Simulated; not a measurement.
Ga2(mu-NMe2)2(H)4 (C4H16Ga2N2), SMILES C[N](C)[GaH2].C[N](C)[GaH2] (of the two monomers; the molecule is their bridged dimer), neutral, multiplicity 1. Atoms are numbered in the order given.

```xyz
24

Ga     1.4469     0.0000     0.1271
Ga    -1.4469     0.0000     0.1271
N      0.0000    -1.4103    -0.0438
C      0.0000    -2.0803    -1.3514
C      0.0000    -2.4058     1.0357
H     -0.8951    -2.7180    -1.4729
H      0.8951    -2.7180    -1.4729
H      0.0000    -1.3388    -2.1640
H      0.8932    -3.0556     0.9792
H     -0.8932    -3.0556     0.9792
H      0.0000    -1.9062     2.0149
H      1.9752     0.0000     1.6014
H      2.3373     0.0000    -1.1625
N      0.0000     1.4103    -0.0438
C      0.0000     2.4058     1.0357
C      0.0000     2.0803    -1.3514
H     -0.8932     3.0556     0.9792
H      0.8932     3.0556     0.9792
H      0.0000     1.9062     2.0149
H      0.8951     2.7180    -1.4729
H     -0.8951     2.7180    -1.4729
H      0.0000     1.3388    -2.1640
H     -1.9752     0.0000     1.6014
H     -2.3373     0.0000    -1.1625
```

Geometry: r2SCAN-D4/def2-SVP. The isomer is the one that the SMILES or the coordinates give; other isomers of the formula were not compared.

Two levels are set side by side: PBE-D3(BJ)/def2-SVP and r2SCAN-D4/def2-SVP. Each level has its own optimised geometry; the coordinates shown are those of the second. Differences are taken from unrounded values.

```
quantity              r2SCAN-D4  PBE-D3(BJ)  PBE-D3(BJ) minus r2SCAN-D4
--------------------  ---------  ----------  --------------------------
mean bond length (Å)      1.456       1.467                       0.011
bond Ga1–Ga2 (Å)          2.894       2.926                       0.032
bond Ga1–N3 (Å)           2.028       2.050                       0.022
bond Ga1–N14 (Å)          2.028       2.050                       0.022
bond Ga2–N3 (Å)           2.028       2.050                       0.022
bond Ga2–N14 (Å)          2.028       2.050                       0.022
bond N3–C4 (Å)            1.469       1.472                       0.003
bond N3–C5 (Å)            1.468       1.471                       0.003
bond N14–C15 (Å)          1.468       1.471                       0.003
bond N14–C16 (Å)          1.469       1.472                       0.003
bond Ga1–H12 (Å)          1.566       1.581                       0.015
bond Ga1–H13 (Å)          1.567       1.582                       0.015
bond Ga2–H23 (Å)          1.566       1.581                       0.015
bond Ga2–H24 (Å)          1.567       1.582                       0.015
bond C4–H6 (Å)            1.106       1.113                       0.008
bond C4–H7 (Å)            1.106       1.113                       0.008
bond C4–H8 (Å)            1.100       1.107                       0.007
```

Here PBE gives about what the other level gives.
